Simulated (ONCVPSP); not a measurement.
## Lu (Z = 71): excitation energies, all-electron against ONCV

ONCVPSP 4.0.1 input, shortened (lines: element, Z, core and valence counts, functional; n l f; lmax; l rc ep ncon nbas qcut; lloc lpopt rc5 dvloc0; l nproj debl; icmod fcfact rcfact), LDA (Perdew-Zunger), fully relativistic:

```
  Lu 71.00   10    3        3      upf
    1    0    2.00
    2    0    2.00
    2    1    6.00
    3    0    2.00
    3    1    6.00
    3    2   10.00
    4    0    2.00
    4    1    6.00
    4    2   10.00
    4    3   14.00
    5    0    2.00
    5    1    6.00
    5    2    1.00
    3
    0    2.00    0.00    3    8    4.70
    1    2.30    0.00    3    7    6.10
    2    3.10    0.00    4    9    5.00
    3    3.20    0.09    4    7    3.80
    4    1    1.95    6.00
    0    2    0.70
    1    3    2.10
    2    3    2.30
    3    1    1.90
    0    0.00    0.00
```

Open shells are filled in proportion to 2j + 1.

In the s channel the program set the typed energies aside and used -2.789, 0.050 Ha.

Energies are relative to the spin-unpolarised reference configuration 5s2 5p6 5d1; without spin polarisation the order of configurations can differ from experiment. Not all tests gave a result: 1 of 4 tests not solved or not reliable.

| valence configuration | charge | ΔE all-electron (eV) | error AE − PS (meV) |
| --- | --- | --- | --- |
| 5s2 5p6 5d1 6s1 | +1 | -13.572 | +25 |
| 5s2 5p6 5d0 | +3 | 20.207 | +27 |
| 5s2 5p6 5d1 6p2 | 0 | -13.936 | +27 |

The ONCVPSP run behind this needed 8.9 s of wall time on one thread (processor not recorded).
